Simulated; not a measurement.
Db3+, 102 electrons, occupied as [Rn] 5f14 6d1.75 6f0.25 (fractional occupations, a model configuration).

All-electron calculation, scalar-relativistic Kohn-Sham, exchange-only r2SCAN, spin-unpolarised, spherical densities, finite nucleus; meta-GGA in the generalised Kohn-Sham scheme; Fermi nuclear charge, rms radius 5.96 fm (estimated from 0.836 A^(1/3) + 0.57 fm). Program: a radial shooting solver on a logarithmic mesh with Libxc functionals.

Energy parts (eV):
total: -1073337.79
kinetic: 1351288.58
electron-nucleus: -2795947.29
Hartree: 387526.86
exchange: -16205.94

Orbitals (lengths in bohr, moments of r in powers of bohr; <r^-3> diverges for s and p1/2; r(max) is where P^2 peaks; r(90%) holds 90 % of the orbital's charge):
| orbital | occ. | eigenvalue (eV) | r(max) | <r^-3> | r(90%) | <r> |
|---|---|---|---|---|---|---|
| 1s | 2 | -161824.7 | 0.006211 | - | 0.0208 | 0.01105 |
| 2s | 2 | -32002.70 | 0.03878 | - | 0.0730 | 0.04633 |
| 2p | 6 | -25084.49 | 0.03475 | 85420 | 0.0743 | 0.04520 |
| 3s | 2 | -8450.670 | 0.1111 | - | 0.177 | 0.1202 |
| 3p | 6 | -6579.729 | 0.1175 | 21900 | 0.192 | 0.1278 |
| 3d | 10 | -5279.226 | 0.09694 | 2101 | 0.181 | 0.1173 |
| 4s | 2 | -2347.208 | 0.2463 | - | 0.367 | 0.2571 |
| 4p | 6 | -1738.315 | 0.2700 | 6174 | 0.408 | 0.2831 |
| 4d | 10 | -1240.025 | 0.2725 | 553.8 | 0.431 | 0.2925 |
| 4f | 14 | -753.4923 | 0.2320 | 128.7 | 0.428 | 0.2806 |
| 5s | 2 | -584.7033 | 0.4977 | - | 0.728 | 0.5177 |
| 5p | 6 | -388.0499 | 0.5612 | 1635 | 0.837 | 0.5906 |
| 5d | 10 | -212.5094 | 0.6209 | 126.5 | 0.977 | 0.6751 |
| 6s | 2 | -112.8352 | 1.026 | - | 1.58 | 1.113 |
| 6p | 6 | -64.9605 | 1.247 | 271.3 | 2.00 | 1.394 |
| 5f | 14 | -51.2212 | 0.7200 | 18.17 | 1.39 | 0.8936 |
| 6d | 1.75 | -26.9619 | 1.699 | 11.17 | 3.07 | 2.051 |
| 6f | 0.25 | -9.6606 | 4.217 | 0.2561 | 7.05 | 4.805 |

The highest occupied level is 6f at -9.661 eV. Summed over all electrons, <r^2> = 55.45 bohr^2, which gives a Langevin (diamagnetic) susceptibility term of -43.9 x 10^-6 cm^3/mol.

Time and hardware: the run behind this took 0.23 s of wall time on one thread (processor not recorded).
